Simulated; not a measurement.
Gas-phase electronic energies from the program, PBE0-D4/def2-TZVP geometries. CBS: MP2 limit from def2 TZ/QZ plus the TZ coupled-cluster correction, frozen cores. DFT in def2-TZVPP. One conformer a species, not always the lowest.

`[NH2][AlH][CH]1CC1` + `O[SiH2]F` → `[NH2][AlH][SiH2]O` + `FC1CC1`  (formal exchange of groups at the Al–C bond)

```json
{"level": "ωB97M-V", "ΔE (eV)": "2.58"}
{"level": "B2PLYP", "ΔE (eV)": "2.59"}
```

What does CCSD(T)/CBS give? (Best estimate.)

Computed: +2.64 eV. The listed levels differ from it by -0.06, -0.05 eV.

Largest T1 diagnostic among the species: 0.012.

The D4 term adds +0.04 eV with B3LYP and +0.02 eV with PBE0; it sums over pairs of atoms, weighted by their polarisabilities, and B3LYP, whose exchange is more repulsive, gets the larger term. From PBE to PBE0 (25 % exact exchange), in def2-TZVPP and without D4, ΔE moves by +0.11 eV.

B3LYP here is the variant with VWN-RPA as its local correlation; programs differ in this.

CCSD(T)/CBS has its own doubt, a few kJ/mol and more with outer-core shells, so smaller differences from it don't rank the levels.

Wall-clock times of runs on species here (6 to 13 atoms): PBE0-D4/def2-TZVPP single point (4 runs), 1.4 to 3.1 s each on 2 to 4 threads; PBE0-D4/def2-TZVP vibrational analysis (3 runs), 38 s to 2.1 min each on 2 threads. The processor was Arm Neoverse V2 (where recorded). Some hosts were shared with other jobs. The program was a development build.
